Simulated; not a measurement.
Q: All-electron atom: Hs XXXIX in [Kr] 4d10 4f14 5s2 5p(1/2: 2, 3/2: 3) 5d(3/2: 3, 5/2: 0) (not the ground configuration). Calculated with a radial shooting solver on a logarithmic mesh with Libxc functionals: Dirac Kohn-Sham, PBE, spin-unpolarised, spherical densities, finite nucleus; Fermi nuclear charge, rms radius 5.97 fm (estimated from 0.836 A^(1/3) + 0.57 fm).

Spin-orbit splittings of the eigenvalues, e(l+1/2) - e(l-1/2), with zeta = 2 splitting/(2l+1) and mean radii in bohr:

shell  occ.  splitting (eV)  zeta (eV)  <r> j=l-1/2  <r> j=l+1/2
2p        6            8834       5889      0.03386      0.04654
3p        6            2124       1416       0.1055       0.1280
3d       10           380.1      152.0       0.1093       0.1155
4p        6               ?          ?       0.2385       0.2789
4d       10           103.2      41.30       0.2699       0.2807
4f       14           30.58      8.738       0.2587       0.2637
5p        5           200.2      133.5       0.4676       0.5284
5d        3           34.14      13.66       0.5406       0.5558

Estimate the 4p splitting.

A: 607.4 eV (zeta = 404.9 eV).

The run behind this needed 0.15 s of wall time on one thread (processor not recorded).
